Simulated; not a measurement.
`[CH3][SnH]([F])[SiH3]` + `OCF` → `FCO[SiH3]` + `[CH3][SnH2][F]` at 600 K and 1 bar (cleavage of the Si–Sn bond).

Program: an electronic-structure code. Geometries: PBE0-D4/def2-TZVP. ΔE: electronic, gas phase. CCSD(T)/CBS is the MP2 limit (def2-TZVPP, def2-QZVPP) plus CCSD(T) − MP2 in def2-TZVPP, frozen cores. def2 core potentials past Kr. For Sn outer-core shells are correlated without core-valence functions, which leaves a few kJ/mol of doubt a bond. Each species was taken in one conformer, which may not be the lowest.

```csv
species,CCSD(T)/CBS energy (Eh),H − E (kJ/mol),S (J/(mol·K))
`[CH3][SnH]([F])[SiH3]`,-645.19223,252.4,492.3
`OCF`,-214.81254,149.8,300.3
`FCO[SiH3]`,-505.12324,208.5,388.9
`[CH3][SnH2][F]`,-354.90084,184.0,392.4
```

H − E and S are ideal-gas, rigid-rotor, harmonic terms from PBE0-D4/def2-TZVP, for one conformer and one mirror image of each species. 1 Eh = 2625.50 kJ/mol, R = 8.31446 J/(mol·K).

Task: By hand: ΔE, ΔH, ΔS and ΔG.

Result: ΔE = (-505.12324) + (-354.90084) − (-645.19223) − (-214.81254) = -0.01931 Eh = -50.7 kJ/mol. Δ(H − E) = 208.5 + 184.0 − 252.4 − 149.8 = -9.7, so ΔH = -60.4 kJ/mol. ΔS = 388.9 + 392.4 − 492.3 − 300.3 = -11.3 J/(mol·K). ΔG = -60.4 − 600 × (-11.3)/1000 = -53.6 kJ/mol.

Task: By hand: the equilibrium constant, and the temperature at which ΔG would vanish if ΔH and ΔS stayed fixed.

Result: log₁₀ K = −ΔG/(RT ln 10) = 4.7. ΔG = 0 at ΔH/ΔS = 5345 K, far beyond where these terms or the molecules hold.

The number of gas molecules stays the same, so ΔS is small and ΔH decides. A doubt of 5 kJ/mol in ΔE shifts log₁₀ K by 0.4 here. Other conformers and mirror images would add mixing entropy, several J/(mol·K) or more a flexible species. These are equilibria of isolated gas molecules and say nothing of rates. Largest T1 diagnostic: 0.013 (customary marks: 0.02 for closed shells, 0.045 for open ones).

Wall-clock times of runs on species here (6 to 11 atoms): PBE0-D4/def2-TZVPP single point (4 runs), 0.9 to 3.3 s each; MP2/def2-QZVPP single point (4 runs), 4.3 to 22 s each; PBE0-D4/def2-TZVP relaxation (4 runs), 6.5 to 45 s each; CCSD(T)/def2-TZVPP single point (4 runs), 7.5 s to 2.6 min each; PBE0-D4/def2-TZVP vibrational analysis (4 runs), 24 s to 2.2 min each. They ran on 2 to 4 threads of AMD EPYC 7B13 or Arm Neoverse V1 (where recorded). Some hosts were shared, so the times are rough. The program was a development build.
